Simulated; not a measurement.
Values are calculated unless marked as measured or tabulated.
All-electron atom: Es+ in [Rn] 5f11.5 7s0.5 (fractional occupations, a model configuration).

Code: a radial shooting solver on a logarithmic mesh with Libxc functionals. Model: non-relativistic Kohn-Sham, SOGGA, spin-polarised, spherical densities, point nucleus; open shells are filled with parallel spins first (spin-orbit coupling, left out, can overturn this in heavy ions); relativity is left out, which matters for an element this heavy.

Energy parts (hartree):
| part | energy |
|---|---|
| total | -30543.3118 |
| kinetic | 30537.5799 |
| electron-nucleus | -72487.5254 |
| Hartree | 11891.8641 |
| exchange-correlation | -485.2304 |

Orbitals (lengths in bohr, moments of r in powers of bohr; r(90%) holds 90 % of the orbital's charge):
| orbital | occ. | eigenvalue (hartree) | r(90%) |
|---|---|---|---|
| 1s up | 1 | -4298.108 | 0.0271 |
| 1s down | 1 | -4298.108 | 0.0271 |
| 2s up | 1 | -756.5591 | 0.0975 |
| 2s down | 1 | -756.5574 | 0.0975 |
| 2p up | 3 | -733.8839 | 0.0865 |
| 2p down | 3 | -733.8829 | 0.0865 |
| 3s up | 1 | -195.1236 | 0.229 |
| 3s down | 1 | -195.1067 | 0.229 |
| 3p up | 3 | -183.8339 | 0.222 |
| 3p down | 3 | -183.8183 | 0.222 |
| 3d up | 5 | -162.7158 | 0.198 |
| 3d down | 5 | -162.7040 | 0.198 |
| 4s up | 1 | -50.94759 | 0.472 |
| 4s down | 1 | -50.93999 | 0.472 |
| 4p up | 3 | -45.59618 | 0.474 |
| 4p down | 3 | -45.58818 | 0.474 |
| 4d up | 5 | -35.57385 | 0.476 |
| 4d down | 5 | -35.56462 | 0.476 |
| 4f up | 7 | -21.56997 | 0.467 |
| 4f down | 7 | -21.55633 | 0.467 |
| 5s up | 1 | -11.08276 | 0.947 |
| 5s down | 1 | -11.02953 | 0.946 |
| 5p up | 3 | -8.91362 | 0.989 |
| 5p down | 3 | -8.85876 | 0.989 |
| 5d up | 5 | -5.06794 | 1.11 |
| 5d down | 5 | -5.01025 | 1.11 |
| 6s up | 1 | -1.53859 | 2.22 |
| 6s down | 1 | -1.50386 | 2.24 |
| 6p up | 3 | -0.96409 | 2.58 |
| 6p down | 3 | -0.93612 | 2.60 |
| 5f up | 7 | -0.57833 | 1.70 |
| 5f down | 4.5 | -0.52395 | 1.73 |
| 7s up | 0.5 | -0.25758 | 6.37 |
| 6d up | 0 | -0.22913 | 4.88 |
| 6d down | 0 | -0.20910 | 4.71 |
| 7p up | 0 | -0.17211 | 7.97 |

The highest occupied level is 7s up at -7.009 eV. The spin density at the nucleus is 4.869 e/bohr^3 (1s 0.011, 2s -0.211, 3s -0.376, 4s -0.104, 5s -1.345, 6s 1.966, 7s 4.928). Spin moment in Bohr magnetons: 3.

The calculation behind this needed 0.42 s (wall time) on one thread (processor not recorded).
